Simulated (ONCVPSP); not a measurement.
# Building the ONCV potential for Hf (PBE, scalar-relativistic).

Input for ONCVPSP 4.0.1:

```
# ATOM AND REFERENCE CONFIGURATION
# atsym  z   nc   nv     iexc    psfile
  Hf 72.00   10    4        4      upf
#
#   n    l    f
    1    0    2.00
    2    0    2.00
    2    1    6.00
    3    0    2.00
    3    1    6.00
    3    2   10.00
    4    0    2.00
    4    1    6.00
    4    2   10.00
    4    3   14.00
    5    0    2.00
    5    1    6.00
    5    2    2.00
    6    0    2.00
#
# PSEUDOPOTENTIAL AND OPTIMIZATION
# lmax
    2
#
#   l,   rc,      ep,       ncon, nbas, qcut
    0    1.95    0.00    4    8    6.30
    1    1.55    0.00    3    6    7.40
    2    1.80    0.00    5    9    5.20
#
# LOCAL POTENTIAL
# lloc, lpopt,  rc(5),   dvloc0
    4    5    1.35    3.00
#
# VANDERBILT-KLEINMAN-BYLANDER PROJECTORs
# l, nproj, debl
    0    2    1.10
    1    3    2.10
    2    1    0.80
#
# MODEL CORE CHARGE
# icmod, fcfact, rcfact
    0    0.00    0.00
#
# LOG DERIVATIVE ANALYSIS
# epsh1, epsh2, depsh
   -4.00    5.00    0.02
#
# OUTPUT GRID
# rlmax, drl
    6.00    0.01
#
# TEST CONFIGURATIONS
# ncnf
    4
# nvcnf
#   n    l    f
    4
    5    0    2.00
    5    1    6.00
    5    2    2.00
    6    0    1.00
#
    4
    5    0    2.00
    5    1    6.00
    5    2    2.00
    6    0    0.00
#
    4
    5    0    2.00
    5    1    6.00
    5    2    1.00
    6    0    0.00
#
    5
    5    0    2.00
    5    1    6.00
    5    2    2.00
    6    0    0.00
    6    1    1.00
#
```

Command:

```bash
oncvpsp.x < Hf.dat > Hf.out
```

Output (shortened: citation, most of the input echo, consistency checks and plot data are left out):

```
ONCVPSP  (Optimized Norm-Conservinng Vanderbilt PSeudopotential)
scalar-relativistic version 4.0.1

#   n    l    f        energy (Ha)
    1    0    2.00    -2.3993057E+03
    2    0    2.00    -4.1032280E+02
    2    1    6.00    -3.6025786E+02
    3    0    2.00    -9.3493473E+01
    3    1    6.00    -7.8539285E+01
    3    2   10.00    -6.0851548E+01
    4    0    2.00    -1.8835842E+01
    4    1    6.00    -1.3930869E+01
    4    2   10.00    -7.5950016E+00
    4    3   14.00    -6.1866015E-01
    5    0    2.00    -2.4627984E+00
    5    1    6.00    -1.3073203E+00
    5    2    2.00    -9.8817132E-02
    6    0    2.00    -1.8773180E-01

Reference configufation results
  iterations    34
  all-electron total energy (Ha)   -1.50782169D+04

Begin loop to  construct optimized pseudo wave functions
and semi-local pseudopoentials for all angular momenta

Calculating optimized projector #   1

 for l=   0

    Fraction of norm inside rc  0.969346
    Optimizing pswf for qcut=   6.31 a_B^-1,  ecut=  19.88 Ha
    Residual kinetic energy error=  2.78D-06 Ha

    Energy error per electron        Cutoff
         Ha          eV             Ha
         0.01000     0.27211        9.24
         0.00100     0.02721       13.43
         0.00010     0.00272       16.28
         0.00001     0.00027       18.79

Calculating optimized projector #   2

 for l=   0

    Fraction of norm inside rc  0.076718
    Optimizing pswf for qcut=   6.31 a_B^-1,  ecut=  19.88 Ha
    Residual kinetic energy error=  4.88D-06 Ha

    Energy error per electron        Cutoff
         Ha          eV             Ha
         0.01000     0.27211        4.24
         0.00100     0.02721       12.66
         0.00010     0.00272       16.21
         0.00001     0.00027       19.26

   Wellstate for l =  1  n =  6
     eigenvalue =   0.7927
     asymptotic potential =   1.2927
     half-point radius =  2.6253

   Wellstate for l =  1  n =  7
     eigenvalue =   2.8927
     asymptotic potential =   3.3927
     half-point radius =  2.8997

Calculating optimized projector #   1

 for l=   1

    Fraction of norm inside rc  0.712679
    Optimizing pswf for qcut=   7.40 a_B^-1,  ecut=  27.35 Ha
    Residual kinetic energy error=  2.63D-05 Ha

    Energy error per electron        Cutoff
         Ha          eV             Ha
         0.01000     0.27211       13.53
         0.00100     0.02721       20.49
         0.00010     0.00272       24.90
         0.00001     0.00027       48.48

Calculating optimized projector #   2

 for l=   1

    Fraction of norm inside rc  0.126912
    Optimizing pswf for qcut=   7.40 a_B^-1,  ecut=  27.35 Ha
    Residual kinetic energy error=  4.55D-05 Ha

    Energy error per electron        Cutoff
         Ha          eV             Ha
         0.01000     0.27211       11.25
         0.00100     0.02721       21.02
         0.00010     0.00272       25.95
         0.00001     0.00027       39.74

Calculating optimized projector #   3

 for l=   1

    Fraction of norm inside rc  0.082350
    Optimizing pswf for qcut=   7.40 a_B^-1,  ecut=  27.35 Ha
    Residual kinetic energy error=  1.47D-04 Ha

    Energy error per electron        Cutoff
         Ha          eV             Ha
         0.01000     0.27211       15.24
         0.00100     0.02721       22.97
         0.00010     0.00272       28.10
         0.00001     0.00027       45.42

Calculating optimized projector #   1

 for l=   2

    Fraction of norm inside rc  0.328650
    Optimizing pswf for qcut=   5.21 a_B^-1,  ecut=  13.55 Ha
    Residual kinetic energy error=  2.09D-04 Ha

    Energy error per electron        Cutoff
         Ha          eV             Ha
         0.01000     0.27211        8.63
         0.00100     0.02721       11.65
         0.00010     0.00272       14.63
         0.00001     0.00027       27.67

Construct Vanderbilt / Kleinmman-Bylander projectors

B matrix Hermiticity error, ll=   0
   1   2    2.5428E-04

  Orthonormal projector coefficients  6.6210E+00  9.2035E-01

B matrix Hermiticity error, ll=   1
   1   2    3.5662E-04
   1   3   -6.1914E-04
   2   3    1.9307E-04

  Orthonormal projector coefficients  8.7697E+00  1.7250E+00  4.5861E-01

Pseudoatom total energy  -49.303538

Diagnostic tests using Vanderbilt-Kleinman-Bylander pseudopotentials
  1 or more projectors used as specified by nproj input data

   l    rcore       rmatch      e in        delta e   norm test  slope test

   0   1.9597517   2.0192540  -2.4627984   0.0000024   1.0001821   1.0001690
   0   1.9597517   2.0192540  -0.1877318   0.0000020   1.0000299   1.0000237

   1   1.5519575   1.5990782  -1.3073203   0.0000177   1.0001455   1.0001896
   1   1.5519575   1.5990782   0.7926797   0.0000131   1.0003936   1.0003936
   1   1.5519575   1.5990782   2.8926797   0.0001190   1.0004517   1.0004517

   2   1.8023093   1.8570313  -0.0988171   0.0000029   1.0000061   1.0000096

 Testing for bound ghosts
   n   l    E NL Schr. Eq   E Basis Diag.   E Cutoff

   1   0       -2.462796       -2.462795     68.99
   2   0       -0.187730       -0.158291     68.99

   2   1       -1.307303       -1.307152     92.39

   3   2       -0.098814       -0.082438    105.72

 Testing for highly-localized positive-energy ghosts
       l    <radius>/rc     E Basis Diag.   E Cutoff

       0        0.978069        6.182615     68.99  WARNING - GHOST(+)

Test configuration 0

   n   l     f        eae           eps        diff
   1   0  2.0000-2399.30568621
   2   0  2.0000 -410.32280412
   2   1  6.0000 -360.25786044
   3   0  2.0000  -93.49347343
   3   1  6.0000  -78.53928473
   3   2 10.0000  -60.85154841
   4   0  2.0000  -18.83584153
   4   1  6.0000  -13.93086894
   4   2 10.0000   -7.59500160
   4   3 14.0000   -0.61866015
   5   0  2.0000   -2.46279842   -2.46279597    2.45D-06
   5   1  6.0000   -1.30732029   -1.30730264    1.77D-05
   5   2  2.0000   -0.09881713   -0.09881423    2.90D-06
   6   0  2.0000   -0.18773180   -0.18772978    2.02D-06

    Total energies and differences
      AE_ref= -1.50782169D+04  AE_tst= -1.50782169D+04  dif=  0.00D+00
      PS_ref= -4.93035380D+01  PS_tst= -4.93035380D+01  dif=  2.84D-14
      PSP excitation error= -2.84D-14

Test configuration 1

   n   l     f        eae           eps        diff
   1   0  2.0000-2399.56221865
   2   0  2.0000 -410.57774446
   2   1  6.0000 -360.51286416
   3   0  2.0000  -93.74834921
   3   1  6.0000  -78.79416547
   3   2 10.0000  -61.10635536
   4   0  2.0000  -19.09076714
   4   1  6.0000  -14.18576903
   4   2 10.0000   -7.84979571
   4   3 14.0000   -0.87331243
   5   0  2.0000   -2.71739516   -2.71846753   -1.07D-03
   5   1  6.0000   -1.56237824   -1.56284246   -4.64D-04
   5   2  2.0000   -0.33833498   -0.33822698    1.08D-04
   6   0  1.0000   -0.40333574   -0.40305802    2.78D-04

    Total energies and differences
      AE_ref= -1.50782169D+04  AE_tst= -1.50779237D+04  dif=  2.93D-01
      PS_ref= -4.93035380D+01  PS_tst= -4.90103892D+01  dif=  2.93D-01
      PSP excitation error= -5.64D-06

Test configuration 2

   n   l     f        eae           eps        diff
   1   0  2.0000-2399.86452485
   2   0  2.0000 -410.87786526
   2   1  6.0000 -360.81309086
   3   0  2.0000  -94.04788888
   3   1  6.0000  -79.09371685
   3   2 10.0000  -61.40587446
   4   0  2.0000  -19.39047334
   4   1  6.0000  -14.48549530
   4   2 10.0000   -8.14945118
   4   3 14.0000   -1.17266053
   5   0  2.0000   -3.01650037   -3.01970864   -3.21D-03
   5   1  6.0000   -1.86045423   -1.86193928   -1.49D-03
   5   2  2.0000   -0.61387286   -0.61334264    5.30D-04

    Total energies and differences
      AE_ref= -1.50782169D+04  AE_tst= -1.50774026D+04  dif=  8.14D-01
      PS_ref= -4.93035380D+01  PS_tst= -4.84898543D+01  dif=  8.14D-01
      PSP excitation error=  5.60D-04

Test configuration 3

psatom: WARNING lschvkbb convergence error n,l,iter=   3   2   4
ea(ii),et,emin,emax -1.079980E-01 -1.187978E-01 -1.187978E-01 -1.187978E-01
run_config: WARNING for fully non-local PS atom, stg. 1
 WARNING no output for configuration 4

Test configuration 4

   n   l     f        eae           eps        diff
   1   0  2.0000-2399.61584526
   2   0  2.0000 -410.63072579
   2   1  6.0000 -360.56582238
   3   0  2.0000  -93.80129963
   3   1  6.0000  -78.84711196
   3   2 10.0000  -61.15929212
   4   0  2.0000  -19.14390053
   4   1  6.0000  -14.23890729
   4   2 10.0000   -7.90290469
   4   3 14.0000   -0.92634918
   5   0  2.0000   -2.77071283   -2.77333096   -2.62D-03
   5   1  6.0000   -1.61494119   -1.61630605   -1.36D-03
   5   2  2.0000   -0.38038214   -0.38019644    1.86D-04
   6   1  1.0000   -0.25970617   -0.25956383    1.42D-04

    Total energies and differences
      AE_ref= -1.50782169D+04  AE_tst= -1.50777518D+04  dif=  4.65D-01
      PS_ref= -4.93035380D+01  PS_tst= -4.88385945D+01  dif=  4.65D-01
      PSP excitation error=  1.39D-04
```

The run took about 4.3 s on one core of a shared server CPU.
